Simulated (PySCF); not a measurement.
The multiplicity was assumed; other spin states weren't computed. The geometry has D6h symmetry (within 0.05 Å) and had no frequency check at the DFT level, so a distortion to lower symmetry isn't ruled out.

```xyz
12

B      2.3473    -0.0037     0.0019
N      2.2860     1.3149    -0.0029
B      1.1770     2.0309    -0.0065
N      0.0043     2.6370    -0.0097
B     -1.1703     2.0346    -0.0084
N     -2.2816     1.3221    -0.0067
B     -2.3473     0.0037    -0.0019
N     -2.2859    -1.3149     0.0030
B     -1.1770    -2.0310     0.0066
N     -0.0043    -2.6371     0.0099
B      1.1703    -2.0347     0.0084
N      2.2815    -1.3221     0.0065
```

Charge 0, multiplicity 1.

Question: Give the Mulliken and meta-Löwdin atomic charges from CAM-B3LYP-D3(BJ)/def2-SVP run with PySCF.

Answer: 
```
atom  Mulliken (e)  meta-Löwdin (e)
----  ------------  ---------------
B1           -0.03             0.39
N2            0.03            -0.39
B3           -0.03             0.39
N4            0.03            -0.39
B5           -0.03             0.39
N6            0.03            -0.39
B7           -0.03             0.39
N8            0.03            -0.39
B9           -0.03             0.39
N10           0.03            -0.39
B11          -0.03             0.39
N12           0.03            -0.39
```
